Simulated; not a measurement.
A structure relaxed at PBE-D4/def2-SVP, charge -2, doublet:

| atom | x (Å) | y (Å) | z (Å) |
| --- | --- | --- | --- |
| C1 | 1.982 | 0.729 | 0.897 |
| C2 | 1.419 | 2.097 | 0.368 |
| C3 | -1.396 | -2.144 | 0.027 |
| C4 | -1.873 | -0.948 | 0.927 |
| Cl5 | 1.434 | -0.244 | -2.734 |
| Cl6 | -1.743 | 0.863 | -2.410 |
| O7 | 1.364 | -0.267 | 0.335 |
| O8 | 2.893 | 0.681 | 1.722 |
| O9 | 1.834 | 3.189 | 0.735 |
| O10 | 0.469 | 1.891 | -0.523 |
| O11 | -0.554 | -1.720 | -0.896 |
| O12 | -1.780 | -3.298 | 0.171 |
| O13 | -2.680 | -1.109 | 1.841 |
| O14 | -1.311 | 0.161 | 0.547 |
| V15 | -0.060 | 0.121 | -1.006 |

Question: Give its formula, name or SMILES and point group.

Answer: cis-[VCl2(ox)2]2- (VC4Cl2O8²⁻). Point group C2 (tolerance 0.1 Å).

Question: Summarise the bond lengths by kind (pairs closer than 1.2 times the sum of covalent radii, bridged metal pairs left out).

Answer: 8 × C–O 1.22 to 1.32 Å; 4 × O–V 1.91 to 1.99 Å; 2 × C–C 1.57 Å; 2 × Cl–V 2.31 Å. The metal has 6 neighbours: Cl 2.31 Å, Cl 2.31 Å, O 1.99 Å, O 1.91 Å, O 1.91 Å, O 1.99 Å.

A multiply charged anion in the gas phase is held together partly by the finite basis. The highest occupied level of the charge -2 doublet lies above zero (up to 2.53 eV). The electron is either unbound and held by the finite basis, or the level is raised by self-interaction error.

The PBE-D4/def2-SVP relaxation behind this (15 atoms in its input) took 19 s on one NVIDIA H100 GPU, with 2 threads of AMD EPYC 7R13. Launch command: `dft run in.yaml --threads 2 --pin off --events-out ev --progress --plain --max-ram 22528MiB --backend cuda --devices 0, --max-vram 18GiB`. The host and GPU were shared, so the time is rough. The program was a development build.
